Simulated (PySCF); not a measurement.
Simulated characterisation data

Theory: σ from GIAO-PBE0/pcSseg-1, geometry: GFN2-xTB, in PySCF 2.14 (no solvent model, equivalent nuclei averaged, no relativistic terms, one conformer).

Chemical shifts δ = σref − σ; ¹H (31.72 ppm) and ¹³C (186.93 ppm) vs TMS, all at this level. Splittings of carbon signals by F and P are missing where no couplings were computed. Where no couplings were computed, multiplicities follow the n + 1 count of equivalent neighbours, and m marks all less simple cases (inequivalent or close neighbours, rings, F or P nearby). Shifts are as computed. Against solution values, carbons near 30 ppm lie about +3 ppm off and those near 130 ppm about +5 ppm; carbons on Cl a further +6 ppm. Of 1211 compounds with measured shifts, 218 miss one by over three times the rms of a fit or turn the order of signals round; such compounds aren't used in these exercises. Carbons bonded to Cl come out too deshielded. OH and NH positions are gas-phase values without hydrogen bonding to other molecules.

Compound 1 (C₄H₅F₃O₂Si). ¹H NMR (600 MHz, computed): δ 9.82 (s, 1H), 7.73 (m, 1H), 4.26 (s, 3H). ¹³C{¹H} NMR (computed): δ 196.1 (CH), 170.9 (CH), 130.6 (C), 130.2 (C). Structure: SMILES [SiH3]/C(C=O)=C\OC(F)(F)F.

Compound 2 (C₄H₇N₂P). ¹H NMR (600 MHz, computed): δ 8.51 (m, 1H), 4.12 (s, 3H), 2.72 (m, 3H). ¹³C{¹H} NMR (computed): δ 176.8, 164.9, 40.1, 17.4. Structure: `Cc1pcnn1C`.

Compound 3 (C₇H₉ClO). ¹H NMR (600 MHz, computed): δ 6.37 (m, 1H), 5.83 (m, 1H), 5.30 (m, 1H), 3.23 (m, 2H), 2.47 (m, 2H), 2.31 (m, 2H). ¹³C{¹H} NMR (computed): δ 153.9, 116.6, 75.6, 54.5, 49.4. Structure: `C=C[C@]1(Cl)C[C@@H]2O[C@@H]2C1`.

Compound 4 (C₅H₇NO₃Si). ¹H NMR (600 MHz, computed): δ 8.23 (s, 1H), 6.91 (m, 2H), 6.68 (m, 2H), 5.64 (s, 1H), 3.84 (br s, 1H). ¹³C{¹H} NMR (computed): δ 167.1, 124.3, 118.1. Structure: `O=CO[Si@@H](O)n1cccc1`.

Time and hardware: 4 timed runs behind this (PBE0/pcSseg-1 NMR shielding; inputs of 14 to 18 atoms) took 16 to 77 s of wall time each, on one thread of Arm Neoverse N1 or Intel Xeon at 2.7 GHz (where recorded). Some hosts were shared with other jobs, which can slow a run.
